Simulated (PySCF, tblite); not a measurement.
Isomers of C5H11OP, one GFN2-xTB conformer each. Single-point energies are computed at PBE0/pcSseg-1 (PySCF, gas phase, no added dispersion term), electronic only.

Question: Rank them by PBE0/pcSseg-1 energy, lowest first (kJ/mol).
A. `[O:1]=[PH:2]1[CH2:3][CH2:4][CH2:5][CH2:6][CH2:7]1` with O1–P2–C3–C4 175°, P2–C3–C4–C5 -58°, C3–C4–C5–C6 66°, C4–C5–C6–C7 -66°
B. `[CH3:1][C@@H:2]1[CH2:3][CH2:4][P@@:5]1([CH3:6])=[O:7]` with C1–C2–C3–C4 -144°, C2–C3–C4–P5 18°, C3–C4–P5–C6 91°, C1–C2–P5–C4 137°
C. `[CH3:1][CH2:2][C@H:3]1[CH2:4][P@H:5](=[O:6])[CH2:7]1` with C1–C2–C3–C4 177°, C2–C3–C4–P5 101°, C3–C4–P5–O6 135°, C4–P5–C7–C3 -14°, C2–C3–C7–P5 -100°
D. `[CH2:1]=[CH:2][P@:3]([CH3:4])(=[O:5])[CH2:6][CH3:7]` with C1–C2–P3–C4 126°, C2–P3–C6–C7 180°
E. `[CH3:1][CH:2]([CH3:3])[P:4]1(=[O:5])[CH2:6][CH2:7]1` with C1–C2–P4–O5 -172°
F. `[OH:1][CH2:2][PH:3][CH:4]1[CH2:5][CH2:6][CH2:7]1` with H–O1–C2–P3 -61°, O1–C2–P3–C4 -168°, C2–P3–C4–C5 60°, P3–C4–C5–C6 132°, C4–C5–C6–C7 -12°, C5–C6–C7–C4 12°, P3–C4–C7–C6 -135°
G. `[CH3:1][C:2](=[O:3])[PH:4][CH:5]([CH3:6])[CH3:7]` with C1–C2–P4–C5 138°, C2–P4–C5–C6 -48°
H. `[CH3:1][C:2](=[O:3])[CH2:4][P:5]([CH3:6])[CH3:7]` with C1–C2–C4–P5 70°, C2–C4–P5–C6 168°

Answer: A (0.0), B (33.2), D (60.2), H (61.7), C (79.4), G (94.9), E (120.3), F (203.2).

As drawn, the lowest has a P=O bond, which the highest lacks; the highest has a four-membered ring and an O–H bond, which the lowest lacks. Neighbours about 10 kJ/mol apart or less (C=C[P@](C)(=O)CC and CC(=O)CP(C)C) can change places with a better method, another conformer or zero-point energy. GFN2-xTB itself gives, in the same order: 0.0, 72.3, 137.4, 212.6, 81.7, 229.7, 175.8, 270.6. Both levels put the same isomer lowest; measured from each level's own lowest isomer, the values differ by up to 150.9 kJ/mol (CC(=O)CP(C)C: 212.6 against 61.7).

Question: Which frontier levels, dipoles and rotational constants go with these structures?

Answer: 
| SMILES | HOMO (eV, PBE0/pcSseg-1) | LUMO (eV) | dipole (D) | A, B, C (MHz) |
| --- | --- | --- | --- | --- |
| O=[PH]1CCCCC1 | -7.37 | 0.93 | 4.54 | 3761, 1854, 1368 |
| C[C@@H]1CC[P@@]1(C)=O | -7.35 | 1.02 | 4.07 | 2801, 1970, 1693 |
| C=C[P@](C)(=O)CC | -7.50 | -0.48 | 3.70 | 3265, 1531, 1434 |
| CC(=O)CP(C)C | -6.87 | -0.44 | 2.55 | 3664, 1323, 1212 |
| CC[C@H]1C[P@H](=O)C1 | -7.63 | 0.93 | 4.31 | 5875, 1202, 1125 |
| CC(=O)PC(C)C | -6.76 | -0.82 | 2.33 | 3194, 1482, 1395 |
| CC(C)P1(=O)CC1 | -6.94 | 1.01 | 4.14 | 3010, 1939, 1463 |
| OCPC1CCC1 | -6.83 | 0.54 | 1.75 | 5498, 1085, 969.5 |

Question: What happens when harmonic zero-point energies from GFN2-xTB frequencies are added?

Answer: 
```tsv
SMILES	ZPE (kJ/mol)	electronic (kJ/mol)	with ZPE (kJ/mol)
O=[PH]1CCCCC1	400.5	0.0	0.0
C[C@@H]1CC[P@@]1(C)=O	395.7	33.2	28.4
C=C[P@](C)(=O)CC	387.5	60.2	47.2
CC(=O)CP(C)C	386.2	61.7	47.4
CC[C@H]1C[P@H](=O)C1	396.2	79.4	75.0
CC(=O)PC(C)C	387.9	94.9	82.3
CC(C)P1(=O)CC1	394.3	120.3	114.1
OCPC1CCC1	393.7	203.2	196.3
```

The zero-point energies span 14.3 kJ/mol. The order is unchanged.

Wall-clock times with 18 atoms in the input, where recorded: PBE0/pcSseg-1 NMR shielding in PySCF (8 runs), 24 to 84 s each. They ran on one thread of Arm Neoverse V1 or Intel Xeon Platinum 8488C (where recorded). Some hosts were shared with other jobs.
